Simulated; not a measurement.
Charge is removed step by step from the 6d5/2 level of Mt, starting from [Rn] 5f14 6d(3/2: 4, 5/2: 3) 7s2. Method: Dirac Kohn-Sham, PBEsol, spin-unpolarised, spherical densities, finite nucleus; Fermi nuclear charge, rms radius 6.02 fm (estimated from 0.836 A^(1/3) + 0.57 fm); computed with a radial shooting solver on a logarithmic mesh with Libxc functionals.

removed (e)  E - E(0) (eV)  eigenvalue (eV)  E minus straight line (eV)
0                    0.000           -4.907                       0.000
0.125                0.679           -5.966                      -0.489
0.25                 1.493           -7.051                      -0.845
0.375                2.443           -8.160                      -1.063
0.5                  3.534           -9.292                      -1.141
0.625                4.767          -10.445                      -1.077
0.75                 6.146          -11.619                      -0.867
0.875                7.673          -12.813                      -0.509
1                    9.350          -14.026                       0.000

Removing the whole electron costs 9.350 eV by Delta-SCF, against 4.907 eV from minus the eigenvalue at the starting occupation. Slater's transition state (half an electron removed) gives 9.292 eV. Integrating minus the eigenvalue over the occupation (Janak's theorem) gives 9.350 eV. The mean slope of the eigenvalue, de/dn, is 9.12 eV per electron.

Run times: 9 timed runs behind this took 0.27 s of wall time each, on one thread (processor not recorded).
